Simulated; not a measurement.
Reaction (substitution at a C–Ga bond): `[CH3][GaH2]` + `[F][Sn][SH]` → `C[S][Sn][F]` + `[GaH3]`

Program: an electronic-structure code. Geometries: PBE0-D4/def2-TZVP. ΔE: electronic, gas phase. CCSD(T)/CBS is the MP2 limit (def2-TZVPP, def2-QZVPP) plus CCSD(T) − MP2 in def2-TZVPP, frozen cores. DFT in def2-TZVPP. B3LYP here is the variant with VWN-RPA as its local correlation; programs differ in this. def2 core potentials past Kr. For Ga, Sn outer-core shells are correlated without core-valence functions, which leaves a few kJ/mol of doubt a bond. Scalar relativity is left out up to krypton. Each species was taken in one conformer, which may not be the lowest.

`[CH3][GaH2]`:

```xyz
7

C    -0.215   -0.636    0.607
Ga    0.280    0.730   -0.718
H    -1.288   -0.557    0.812
H    -0.018   -1.649    0.253
H     0.304   -0.477    1.554
H     0.482    2.226   -0.271
H     0.455    0.362   -2.238
```

`[F][Sn][SH]`:

Z-matrix (Å, degrees):
```
Sn
F 1 1.948
S 1 2.426 2 94.0
H 3 1.346 1 90.4 2 0.0
```

`C[S][Sn][F]`:

Z-matrix (Å, degrees):
```
C
S 1 1.816
H 1 1.089 2 111.0
H 1 1.089 2 108.4 3 120.7
H 1 1.089 2 108.4 3 -120.7
Sn 2 2.412 1 105.0 3 -0.2
F 6 1.956 2 95.9 1 0.0
```

`[GaH3]`:

```xyz
4

Ga    0.000   -0.001    0.000
H    -1.389    0.056    0.727
H     1.199   -0.769    0.657
H     0.190    0.714   -1.383
```

```json
{"level": "LDA (SPW92)", "ΔE (kcal/mol)": "10.4", "difference from CCSD(T)/CBS": "-1.7"}
{"level": "revPBE-D4", "ΔE (kcal/mol)": "9.6", "difference from CCSD(T)/CBS": "-2.5"}
{"level": "r2SCAN-D4", "ΔE (kcal/mol)": "11.2", "difference from CCSD(T)/CBS": "-0.9"}
{"level": "r2SCAN0-D4", "ΔE (kcal/mol)": "11.4", "difference from CCSD(T)/CBS": "-0.7"}
{"level": "CAM-B3LYP-D4", "ΔE (kcal/mol)": "11.0", "difference from CCSD(T)/CBS": "-1.1"}
{"level": "B2PLYP", "ΔE (kcal/mol)": "11.5", "difference from CCSD(T)/CBS": "-0.6"}
{"level": "PBE-QIDH", "ΔE (kcal/mol)": "11.7", "difference from CCSD(T)/CBS": "-0.4"}
{"level": "PBE", "ΔE (kcal/mol)": "11.0", "difference from CCSD(T)/CBS": "-1.1"}
{"level": "B3LYP", "ΔE (kcal/mol)": "11.4", "difference from CCSD(T)/CBS": "-0.7"}
{"level": "r2SCANh", "ΔE (kcal/mol)": "11.5", "difference from CCSD(T)/CBS": "-0.6"}
{"level": "LC-ωPBE", "ΔE (kcal/mol)": "12.2", "difference from CCSD(T)/CBS": "0.1"}
{"level": "CCSD(T)/def2-SVP", "ΔE (kcal/mol)": "10.5", "difference from CCSD(T)/CBS": "-1.6"}
{"level": "MP2/def2-TZVPP", "ΔE (kcal/mol)": "12.4", "difference from CCSD(T)/CBS": "0.3"}
{"level": "SCS-MP2/def2-TZVPP", "ΔE (kcal/mol)": "11.8", "difference from CCSD(T)/CBS": "-0.3"}
{"level": "MP2/def2-QZVPP", "ΔE (kcal/mol)": "12.4", "difference from CCSD(T)/CBS": "0.3"}
{"level": "SCS-MP2/def2-QZVPP", "ΔE (kcal/mol)": "11.8", "difference from CCSD(T)/CBS": "-0.3"}
{"level": "CCSD(T)/CBS", "ΔE (kcal/mol)": "12.1", "difference from CCSD(T)/CBS": "0"}
```

Largest T1 diagnostic among the species: 0.016.

Leaving LDA and LC-ωPBE aside and taking each functional with its dispersion term where it has one, the values spread over 2.1 kcal/mol, from revPBE-D4 to PBE-QIDH. At CCSD(T), def2-SVP lies −1.6 kcal/mol from the extrapolated value and def2-TZVPP −0.1 kcal/mol. In def2-TZVPP, CCSD(T) changes the Hartree–Fock value by +0.8 kcal/mol (the triples alone add −0.4 kcal/mol) and MP2 changes it by +1.1 kcal/mol.

CCSD(T)/CBS has its own doubt, a few kJ/mol and more with outer-core shells, so smaller differences from it don't rank the levels.

Wall times of runs on species here (4 to 7 atoms): revPBE-D4/def2-TZVPP single point (4 runs), 0.45 to 2.5 s each; PBE-D4/def2-TZVPP single point (4 runs), 0.55 to 3.1 s each; CAM-B3LYP-D4/def2-TZVPP single point (4 runs), 0.6 to 4.5 s each; r2SCAN-D4/def2-TZVPP single point (4 runs), 0.9 to 7 s each; CCSD(T)/def2-TZVPP single point (4 runs), 2.8 s to 2.5 min each; CCSD(T)/def2-QZVPP single point (2 runs), 29 to 39 s each. They ran on 2 to 4 threads of AMD EPYC 9R45 (where recorded). Some hosts were shared, and the program was a development build.
